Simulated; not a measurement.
All-electron atom: the berkelium ion Bk2+ in [Rn] 5f9.

Method: non-relativistic Kohn-Sham, AM05, spin-polarised, spherical densities, point nucleus; open shells are filled with parallel spins first (spin-orbit coupling, left out, can overturn this in heavy ions); relativity is left out, which matters for an element this heavy; computed with a radial shooting solver on a logarithmic mesh with Libxc functionals.

Energy parts (eV):
total: -791678.81
kinetic: 791482.64
electron-nucleus: -1877697.44
Hartree: 307173.43
exchange-correlation: -12637.44

Orbitals (lengths in bohr, moments of r in powers of bohr; r(max) is where P^2 peaks):
orbital,occ.,eigenvalue (eV),<r>,<r^2>,r(max)
1s up,1,-112083.9,0.01559,0.0003246,0.01035
1s down,1,-112083.9,0.01559,0.0003246,0.01035
2s up,1,-19659.74,0.06511,0.004964,0.05593
2s down,1,-19659.64,0.06511,0.004963,0.05593
2p up,3,-19058.91,0.05486,0.003638,0.04325
2p down,3,-19058.85,0.05486,0.003638,0.04325
3s up,1,-5046.717,0.1615,0.02967,0.1507
3s down,1,-5045.893,0.1614,0.02967,0.1507
3p up,3,-4748.698,0.1529,0.02698,0.1410
3p down,3,-4747.933,0.1529,0.02698,0.1410
3d up,5,-4190.905,0.1321,0.02030,0.1096
3d down,5,-4190.319,0.1321,0.02030,0.1096
4s up,1,-1313.048,0.3414,0.1310,0.3264
4s down,1,-1312.610,0.3414,0.1309,0.3265
4p up,3,-1172.873,0.3398,0.1307,0.3226
4p down,3,-1172.416,0.3398,0.1306,0.3226
4d up,5,-910.5187,0.3339,0.1279,0.3091
4d down,5,-910.0049,0.3339,0.1278,0.3092
4f up,7,-544.6049,0.3167,0.1164,0.2591
4f down,7,-543.8915,0.3166,0.1163,0.2592
5s up,1,-294.8963,0.6947,0.5387,0.6615
5s down,1,-292.1583,0.6936,0.5371,0.6608
5p up,3,-238.7691,0.7209,0.5828,0.6789
5p down,3,-235.9313,0.7197,0.5810,0.6780
5d up,5,-139.6307,0.7920,0.7116,0.7215
5d down,5,-136.6051,0.7908,0.7099,0.7201
5f up,7,-25.0373,1.108,1.482,0.8594
5f down,2,-22.1308,1.131,1.561,0.8581
6s up,1,-50.6879,1.570,2.751,1.423
6s down,1,-48.7425,1.591,2.828,1.435
6p up,3,-35.2543,1.765,3.500,1.560
6p down,3,-33.7460,1.797,3.632,1.579

The highest occupied level is 5f down at -22.131 eV. Virial ratio -V/T = 2.00025. Summed over all electrons, <r^2> = 56.55 bohr^2, which gives a Langevin (diamagnetic) susceptibility term of -44.8 x 10^-6 cm^3/mol. The density falls to 0.001 e/bohr^3 at r = 3.62 bohr. For comparison, the ionisation energy in NIST's Atomic Spectra Database is 21.6 eV (semi-empirical). In exact Kohn-Sham theory the highest level is minus the ionisation energy, but local and semilocal functionals leave it too shallow, through self-interaction and a potential that decays too fast; potentials with the right tail come closer. The spin density at the nucleus is 0.371 e/bohr^3 (1s 0.001, 2s -0.407, 3s -0.637, 4s -0.297, 5s -2.622, 6s 4.334).

Cost: the run behind this needed 0.29 s (wall time) on one thread (processor not recorded).
